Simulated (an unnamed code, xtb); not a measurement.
One start, two levels: Cl2Cu2, start arrangement: rhombus, atoms in the order Cu-Cl-Cu-Cl.

```xyz
4

Cu    -1.1429     0.2074     0.3152
Cl    -0.1105     1.5407    -1.4142
Cu     1.1429    -0.2074    -0.3152
Cl     0.1105    -1.5407     1.4142
```
Charge 0, spin multiplicity 1.

With GFN2-xTB in xtb the first stationary point (minimum) lies 8.17 kcal/mol below the start; the network of the start is kept, and the end is planar, 4 bonds (2 Cl with 2 neighbours, 2 Cu with 2 neighbours); point group D2h.

Problem. What does PBE0-D3(BJ)/def2-TZVP, restricted in the unnamed code give from the same start?

Solution. The same connectivity: the first stationary point (minimum) lies 6.91 kcal/mol below the start; the network of the start is kept, and the end is planar, 4 bonds (2 Cl with 2 neighbours, 2 Cu with 2 neighbours); point group D2h.
Bond lengths (Å): Cu1–Cl2 2.259, Cu1–Cl4 2.259, Cl2–Cu3 2.259, Cu3–Cl4 2.259; angles (°): Cl2–Cu1–Cl4 115.3, Cu1–Cl2–Cu3 64.7, Cl2–Cu3–Cl4 115.3, Cu1–Cl4–Cu3 64.7.  Bonds are judged by distance (1.2 times the sum of covalent radii, 1.32 for bridging hydrogen, 1.5 where pieces are held stiffly; atoms across a flat four-ring of two O, N, S or halogen bridges, and doubly bridged s-block atoms, are not joined).
